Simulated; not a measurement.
Born–Oppenheimer molecular dynamics of H7N3Si (11 atoms, charge 0, multiplicity 1). It starts at the highest image of a converged band. Of that band: The profile has 2 maxima (images 4, 7) with wells between them (image 6): this band takes more than one step, which may be the mechanism or a detour left from its start path. Neighbouring images differ by up to 2.2 eV, so the band resolves the path poorly. A vibrational analysis at the climbing image gives 3 clearly imaginary modes (1500i, 142i, 74i cm⁻¹): a point of higher order. A lower path may pass nearby, or the ends, which weren't checked, may share the extra mode.

The calculation used an electronic-structure code, RKS B3LYP/def2-SVP.

```
ensemble                      : NVE (velocity Verlet)
time step                     : 0.5 fs
steps asked                   : 200
starting velocities drawn for : 100 K
seed                          : 2188
```

First frame:

```xyz
11
Properties=species:S:1:pos:R:3
Si -0.262 0.069 0.373
H 0.896 -0.010 1.520
N 1.688 -0.044 0.360
H 2.180 -0.902 0.091
H 2.259 0.786 0.174
N -0.606 1.421 -0.693
H -1.418 1.311 -1.298
H -0.618 2.353 -0.286
N -0.852 -1.322 -0.481
H -1.073 -2.182 0.007
H -0.661 -1.481 -1.468
```

Q: What does the run give?

A: All steps were run.

```yaml
steps_done: 200
time_covered: 100 fs
mean_temperature_over_the_second_half: 1053 K
spread_of_the_potential_energy_over_the_second_half: 14.0 meV per atom
mean_potential_energy_of_the_second_half_above_the_start: -100.9 meV per atom
```

The conserved energy stayed within 0.52 meV per atom of its start (net change -0.18 meV per atom), so the integration is sound. The kinetic energy rose, since the run started high on the potential surface and went downhill. It ends in pieces (H3N + H4N2Si), so much of that is their flight and rotation, not heat. A run of 0.1 ps of so small a system gives no equilibrium averages. The orbitals stay closed-shell, which can raise the energy where a bond breaks towards radicals; this wasn't checked here.

Q: What happens to the structure?

A: Between its relaxed ends the band would form H2–N3 and break Si1–H2, Si1–N3. These pairs go: H2–N3 1.41 → 0.97 Å, Si1–H2 1.63 → 4.92 Å, Si1–N3 1.95 → 4.53 Å. In the last frame they stand as after the step (other bonds may differ from the relaxed reactants and products). It ends as H3N + H4N2Si. Pairs count as bonded within 1.25 times the sum of covalent radii (0.12 Å more for H–H). Another seed would give other details.

Q: How do temperature and energy run in time?

A: 
| time (fs) | T (K) | potential energy less start (eV) | conserved less start (meV/atom) |
| --- | --- | --- | --- |
| 0 | 100 | 0.000 | 0.00 |
| 3 | 80 | 0.024 | 0.04 |
| 6 | 90 | 0.012 | 0.06 |
| 9 | 270 | -0.197 | 0.07 |
| 12 | 593 | -0.575 | -0.19 |
| 15 | 900 | -0.936 | -0.42 |
| 18 | 736 | -0.739 | 0.11 |
| 21 | 1134 | -1.207 | -0.34 |
| 24 | 1057 | -1.111 | 0.14 |
| 27 | 1063 | -1.121 | -0.02 |
| 30 | 1044 | -1.098 | -0.06 |
| 33 | 1008 | -1.053 | 0.34 |
| 36 | 1122 | -1.190 | -0.13 |
| 39 | 980 | -1.023 | 0.05 |
| 42 | 1034 | -1.086 | 0.12 |
| 45 | 1245 | -1.335 | -0.25 |
| 48 | 1122 | -1.189 | 0.05 |
| 51 | 1233 | -1.320 | -0.24 |
| 54 | 1180 | -1.259 | -0.26 |
| 57 | 975 | -1.018 | 0.02 |
| 60 | 1084 | -1.148 | -0.28 |
| 63 | 1029 | -1.082 | -0.13 |
| 66 | 917 | -0.951 | -0.05 |
| 69 | 837 | -0.859 | -0.14 |
| 72 | 824 | -0.843 | -0.06 |
| 75 | 925 | -0.962 | -0.15 |
| 78 | 927 | -0.962 | -0.05 |
| 81 | 1034 | -1.088 | -0.13 |
| 84 | 1148 | -1.221 | -0.17 |
| 87 | 1145 | -1.216 | 0.00 |
| 90 | 1252 | -1.342 | -0.19 |
| 93 | 1094 | -1.155 | 0.10 |
| 96 | 1150 | -1.223 | -0.06 |
| 99 | 1196 | -1.275 | -0.08 |

Time of the run: 6.4 min on 2 threads of Arm Neoverse V1, with other jobs on the host, peak memory 0.19 GiB.
